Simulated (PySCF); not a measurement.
**Functional benchmark on one molecule**

Molecule: 3-fluoroaniline (Nc1cccc(F)c1, C6H6FN).

Molfile (atoms numbered from 1):
```
C6H6FN
     RDKit          3D

 14 14  0  0  0  0  0  0  0  0999 V2000
    2.2225   -0.0196   -0.1415 N   0  0  0  0  0  0  0  0  0  0  0  0
    0.8510    0.0904   -0.1082 C   0  0  0  0  0  0  0  0  0  0  0  0
    0.2180    1.3334   -0.2967 C   0  0  0  0  0  0  0  0  0  0  0  0
   -1.1691    1.4237   -0.3066 C   0  0  0  0  0  0  0  0  0  0  0  0
   -1.9720    0.2974   -0.1304 C   0  0  0  0  0  0  0  0  0  0  0  0
   -1.3321   -0.9219    0.0556 C   0  0  0  0  0  0  0  0  0  0  0  0
   -2.0661   -2.0218    0.2301 F   0  0  0  0  0  0  0  0  0  0  0  0
    0.0486   -1.0485    0.0706 C   0  0  0  0  0  0  0  0  0  0  0  0
    2.7535    0.8253    0.0180 H   0  0  0  0  0  0  0  0  0  0  0  0
    2.6290   -0.8452    0.2761 H   0  0  0  0  0  0  0  0  0  0  0  0
    0.8265    2.2295   -0.4400 H   0  0  0  0  0  0  0  0  0  0  0  0
   -1.6390    2.3991   -0.4539 H   0  0  0  0  0  0  0  0  0  0  0  0
   -3.0611    0.3470   -0.1336 H   0  0  0  0  0  0  0  0  0  0  0  0
    0.4885   -2.0369    0.2171 H   0  0  0  0  0  0  0  0  0  0  0  0
  1  2  1  0
  2  3  2  0
  3  4  1  0
  4  5  2  0
  5  6  1  0
  6  7  1  0
  6  8  2  0
  8  2  1  0
  1  9  1  0
  1 10  1  0
  3 11  1  0
  4 12  1  0
  5 13  1  0
  8 14  1  0
M  END
```

Geometry PBE0-D3(BJ)/def2-SVP throughout; GIAO in PySCF 2.14, gas phase, one conformer, non-relativistic; equivalent atoms averaged; basis pcSseg-1.

Reference values (measured; solution, CDCl3; Viesser, Ducati, Tormena, Autschbach, PCCP 2018 (ESI)): δ(C6) = 164.1 ppm. Computed shifts are taken against TMS, calculated as an isolated molecule at each level.

Question: How do the functionals HF, PBE, BP86, KT2, B97-D, PBE0, B97-2, LC-wPBE perform against the reference? Times are CPU seconds on shared hosts with different chips, so compare them loosely; the GGAs took longer than the global hybrids here, which isn't the general rule, and the cause wasn't traced.

Answer: 
| functional | kind | C6 | abs. error C | core-s |
| --- | --- | --- | --- | --- |
| HF | Hartree–Fock | 173.1 | 9.0 | 6.5 |
| PBE | GGA | 170.7 | 6.6 | 21 |
| BP86 | GGA | 170.9 | 6.8 | 21 |
| KT2 | GGA | 162.4 | 1.7 | 21 |
| B97-D | GGA | 166.3 | 2.2 | 21 |
| PBE0 | global hybrid | 172.0 | 7.9 | 19 |
| B97-2 | global hybrid | 168.7 | 4.6 | 13 |
| LC-wPBE | range-separated hybrid | 178.5 | 14.4 | 28 |

For $^{13}$C the closest is KT2 (1.7 ppm) and the furthest LC-wPBE (14.4 ppm). One molecule is a small sample, and vibrational and solvent effects are absent from the calculation.
